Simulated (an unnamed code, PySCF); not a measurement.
Energy difference R1 + R2 → P1, each structure at its B3LYP-D3(BJ)/def2-SVP stationary point, reached from a drawn start (curvature not checked).
R1: Cl3Sb (SMILES [Cl][Sb]([Cl])[Cl]), charge 0, multiplicity 1.
R2: H6OSi2 (SMILES [SiH3]O[SiH3]), charge 0, multiplicity 1.
P1, Cl3H6OSbSi2 (SMILES [Cl][Sb]([Cl])[Cl].[SiH3]O[SiH3]) (charge 0, multiplicity 1):
```xyz
13

O     -0.01988    -0.35761     0.51482
Si     1.42454    -0.05161     1.32904
H      1.52326     1.37619     1.72710
H      2.51643    -0.41610     0.38788
H      1.49229    -0.91834     2.53801
Si    -1.62513    -0.15042     1.01313
H     -2.41535    -1.32262     0.56726
H     -2.16559     1.11841     0.46843
H     -1.61038    -0.08878     2.50502
Sb     0.57979    -0.46576    -2.27487
Cl     1.03245    -0.27279    -4.62210
Cl     1.07352     1.81403    -1.71502
Cl    -1.80595    -0.26450    -2.43859
```

P less R. No zero-point or thermal terms; no spin–orbit coupling. One arrangement of each flexible species, with no search for the lowest. No counterpoise correction.

Frozen-core correlation throughout. In cc and def2 sets filled d and f shells under p-block atoms count as core.

Codes used: unnamed code; PySCF for M06-2X and the D3/D4 terms. Each number belongs to the level named beside it. Elements past Kr take the def2 small-core potentials, without spin–orbit coupling.

```json
[
 {"level": "HF/def2-SVPD", "reaction energy (kcal/mol)": "0.25"},
 {"level": "PBE/def2-TZVPPD", "reaction energy (kcal/mol)": "-2.04"},
 {"level": "PBE-D3(BJ)/def2-TZVPPD", "reaction energy (kcal/mol)": "-6.64"},
 {"level": "BLYP-D4/def2-TZVPPD", "reaction energy (kcal/mol)": "-7.36"},
 {"level": "B3LYP-D4/def2-TZVPPD", "reaction energy (kcal/mol)": "-6.88"},
 {"level": "M06-2X/def2-TZVPPD", "reaction energy (kcal/mol)": "-7.74"},
 {"level": "wB97M-V/def2-TZVPPD", "reaction energy (kcal/mol)": "-6.75"},
 {"level": "MP2/def2-SVPD", "reaction energy (kcal/mol)": "…"},
 {"level": "SCS-MP2/def2-SVPD", "reaction energy (kcal/mol)": "…"}
]
```

Question: What belongs in the gaps?

Answer: 
- MP2/def2-SVPD, reaction energy (kcal/mol): -12.17
- SCS-MP2/def2-SVPD, reaction energy (kcal/mol): -10.15
